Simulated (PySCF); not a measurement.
(H2In-mu-TeMe)2, C2H10In2Te2.
Cartesian coordinates in Å at the PBE0-D3(BJ)/def2-SVP level; atoms count from 1:
```
atom  x, y, z in Å
In1    1.400   -1.171    0.585
H2     0.831   -2.655    1.263
H3     2.998   -0.572    0.327
Te4   -0.062   -0.991   -1.907
C5    -1.535   -2.487   -1.358
In6   -1.414    1.181   -0.551
H7    -0.872    2.665   -1.245
H8    -2.997    0.543   -0.285
Te9    0.059    1.007    1.935
C10    1.538    2.477    1.348
H11   -1.154   -3.065   -0.507
H12   -1.689   -3.139   -2.225
H13   -2.470   -1.982   -1.087
H14    2.480    2.238    1.857
H15    1.175    3.465    1.656
H16    1.677    2.451    0.261
```

Computed with PySCF, TDDFT PBE0/def2-SVPD, vertical, gas phase, core orbitals frozen in the response, def2 core potentials past Kr. Spin–orbit coupling is left out.

Transition dipole moments from the ground state, in atomic units and in the frame of the coordinates above (overall signs are arbitrary), for the states with f of 0.002 or more among the lowest 10:

| state | E (eV) | μx | μy | μz |
| --- | --- | --- | --- | --- |
| S4 | 4.822 | 0.093 | 0.238 | 0.212 |
| S5 | 4.891 | 0.248 | -0.197 | 0.107 |
| S9 | 5.330 | -0.040 | 0.221 | 0.470 |
| S10 | 5.460 | -0.529 | 0.441 | -0.202 |

Problem. Work out the oscillator strengths.

Solution. f = (2/3) ΔE |μ|² with ΔE in hartree (27.2114 eV).

```tsv
state	|μ|² (au)	|μ| (D)	f
S4	0.110	0.84	0.013
S5	0.112	0.85	0.013
S9	0.271	1.32	0.035
S10	0.515	1.82	0.069
```

Problem. What angle do the transition dipoles of S4 and S9 make?

Solution. |cos θ| = |μa·μb| / (|μa| |μb|) = 0.86, so θ ≈ 31° (taken between 0 and 90°, since the signs are arbitrary).

Problem. What peak molar absorption coefficient would the strongest computed level give as a lone Gaussian band 0.3 eV wide at half height?

Solution. ε(max) = 2.175×10⁸ f / FWHM, with the width in cm⁻¹. S10: 2.175×10⁸ × 0.0689 / 2420 ≈ 6200 L mol⁻¹ cm⁻¹.

All these states lie below the vertical ionisation energy of 8.15 eV (ΔSCF).

One conformer stands for the species.

Cost: a run of the TDDFT PBE0/def2-SVPD calculation behind this (16 atoms in its input) took 4.7 min (wall time) on one thread of Intel Xeon 6975P-C, with a peak memory of 1.4 GiB. The host was shared with other jobs, which can slow a run.
